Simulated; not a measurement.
The astatine ion At60+, 25 electrons, occupied as [Ar] 3d6.5 4d0.5 (fractional occupations, a model configuration).

All-electron calculation, scalar-relativistic Kohn-Sham, r2SCAN, spin-polarised, spherical densities, finite nucleus; open shells are filled with parallel spins first (spin-orbit coupling, left out, can overturn this in heavy ions); meta-GGA in the generalised Kohn-Sham scheme; Fermi nuclear charge, rms radius 5.5391 fm. Program: a radial shooting solver on a logarithmic mesh with Libxc functionals.

Energy parts (eV):
total: -529561.21
kinetic: 615815.90
electron-nucleus: -1212755.72
Hartree: 74451.57
exchange-correlation: -7072.96

Orbitals (lengths in bohr, moments of r in powers of bohr; r(max) is where P^2 peaks; r(90%) holds 90 % of the orbital's charge):
[
 {"orbital": "1s up", "occ.": "1", "eigenvalue (eV)": "-100018.4", "r(max)": "0.009300", "r(90%)": "0.0281", "<r^2>": "0.0003252", "<r>": "0.01529"},
 {"orbital": "1s down", "occ.": "1", "eigenvalue (eV)": "-100018.4", "r(max)": "0.009300", "r(90%)": "0.0281", "<r^2>": "0.0003252", "<r>": "0.01529"},
 {"orbital": "2s up", "occ.": "1", "eigenvalue (eV)": "-21395.00", "r(max)": "0.05422", "r(90%)": "0.0997", "<r^2>": "0.004870", "<r>": "0.06406"},
 {"orbital": "2s down", "occ.": "1", "eigenvalue (eV)": "-21367.72", "r(max)": "0.05419", "r(90%)": "0.0996", "<r^2>": "0.004861", "<r>": "0.06400"},
 {"orbital": "2p up", "occ.": "3", "eigenvalue (eV)": "-18800.66", "r(max)": "0.04545", "r(90%)": "0.0955", "<r^2>": "0.004191", "<r>": "0.05855"},
 {"orbital": "2p down", "occ.": "3", "eigenvalue (eV)": "-18778.45", "r(max)": "0.04541", "r(90%)": "0.0954", "<r^2>": "0.004181", "<r>": "0.05848"},
 {"orbital": "3s up", "occ.": "1", "eigenvalue (eV)": "-7894.353", "r(max)": "0.1501", "r(90%)": "0.234", "<r^2>": "0.02930", "<r>": "0.1602"},
 {"orbital": "3s down", "occ.": "1", "eigenvalue (eV)": "-7866.290", "r(max)": "0.1503", "r(90%)": "0.234", "<r^2>": "0.02939", "<r>": "0.1604"},
 {"orbital": "3p up", "occ.": "3", "eigenvalue (eV)": "-7144.043", "r(max)": "0.1501", "r(90%)": "0.239", "<r^2>": "0.02999", "<r>": "0.1610"},
 {"orbital": "3p down", "occ.": "3", "eigenvalue (eV)": "-7115.377", "r(max)": "0.1502", "r(90%)": "0.240", "<r^2>": "0.03009", "<r>": "0.1613"},
 {"orbital": "3d up", "occ.": "5", "eigenvalue (eV)": "-6483.298", "r(max)": "0.1211", "r(90%)": "0.221", "<r^2>": "0.02413", "<r>": "0.1444"},
 {"orbital": "3d down", "occ.": "1.5", "eigenvalue (eV)": "-6445.387", "r(max)": "0.1214", "r(90%)": "0.222", "<r^2>": "0.02425", "<r>": "0.1447"},
 {"orbital": "4d up", "occ.": "0.5", "eigenvalue (eV)": "-3436.996", "r(max)": "0.3077", "r(90%)": "0.449", "<r^2>": "0.1099", "<r>": "0.3099"},
 {"orbital": "4d down", "occ.": "0", "eigenvalue (eV)": "-3408.429", "r(max)": "0.3079", "r(90%)": "0.451", "<r^2>": "0.1104", "<r>": "0.3104"}
]

The highest occupied level is 4d up at -3437.0 eV. Summed over all electrons, <r^2> = 0.4864 bohr^2, which gives a Langevin (diamagnetic) susceptibility term of -0.385 x 10^-6 cm^3/mol.

The run behind this needed 0.18 s (wall time) on one thread (processor not recorded).
